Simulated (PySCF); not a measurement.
Simulated absorption spectrum

Compound: C6H7N.
SMILES: `Cc1cccnc1`

Computed with TDDFT CAM-B3LYP/def2-SVPD, vertical, gas phase, core orbitals frozen in the response (PySCF). Geometry: PBE0-D3(BJ)/def2-SVP; no solvent, vibrations or thermal averaging.

Computed states:

```
state  E (eV)       f
   S1    5.01  0.0046
   S2    5.43  0.0030
   S3    5.45   0.049
   S4    6.27   0.058
   S5    7.12  0.0018
   S6    7.27   0.480
   S7    7.33   0.505
   S8    7.44   0.018
   S9    7.73   0.014
  S10    7.96  0.0001
```

Each state is given a Gaussian of 0.3 eV full width at half maximum, with ε(max) = 2.175×10⁸ f / Δν̃ (Δν̃ the width in cm⁻¹). The width is an assumption, not a result. The curve ends short of the highest state used, and states not computed would add to its high-energy end.

Question: What does the envelope look like, and where are its maxima?

Answer: 
(E (eV), ε (L mol⁻¹ cm⁻¹)): (4.56, 1), (4.61, 3), (4.66, 10), (4.71, 26), (4.76, 61), (4.81, 122), (4.87, 228), (4.92, 326), (4.97, 400), (5.02, 430), (5.07, 425), (5.12, 446), (5.17, 598), (5.22, 1007), (5.27, 1749), (5.32, 2763), (5.37, 3806), (5.43, 4587), (5.48, 4529), (5.53, 3835), (5.58, 2785), (5.63, 1734), (5.68, 926), (5.73, 424), (5.78, 170), (5.83, 71), (5.88, 69), (5.94, 201), (5.99, 501), (6.04, 1086), (6.09, 2018), (6.14, 3214), (6.19, 4390), (6.24, 5141), (6.29, 5160), (6.34, 4439), (6.39, 3274), (6.44, 2070), (6.50, 975), (6.55, 439), (6.60, 170), (6.65, 57), (6.70, 19), (6.75, 18), (6.80, 63), (6.85, 241), (6.90, 817), (6.95, 2415), (7.01, 7359), (7.06, 15913), (7.11, 29796), (7.16, 48303), (7.21, 67800), (7.26, 82421), (7.31, 86810), (7.36, 79260)

Maxima: 246 nm (5.03 eV), ε about 430, made up of S1 (95%) (hardly more than a shoulder); 227 nm (5.45 eV), ε about 4600, made up of S3 (94%); 198 nm (6.27 eV), ε about 5300, made up of S4 (100%); 170 nm (7.30 eV), ε about 87000, made up of S6 (48%) and S7 (51%) (ε in L mol⁻¹ cm⁻¹; maxima over ε = 5, shares over 10%).

Question: Coming from long wavelengths, where does ε first pass 100 L mol⁻¹ cm⁻¹?

Answer: At about 259 nm (4.80 eV), 0.21 eV below S1.

Question: What would ε be at 7.30 eV, the highest of these maxima, with half the width (0.15 eV)?

Answer: About 158000 L mol⁻¹ cm⁻¹ against 86900, a factor of about 1.8; a lone state at its own centre would give exactly 2.

Question: On this curve, what absorbance would a 10⁻⁴ mol/L sample give at 222 nm over a 1 cm path?

Answer: 222 nm is 5.585 eV, where ε is about 2700 L mol⁻¹ cm⁻¹, so A = ε c l ≈ 0.27 (Beer–Lambert, with the gas-phase spectrum and the assumed width).

The vertical ionisation energy (ΔSCF) is 9.31 eV, 1.34 eV above S10.

Time: 2.5 min (with the writing of density and orbital grids); peak memory 1.1 GiB. Hardware: Arm Neoverse V1, one thread (shared host).
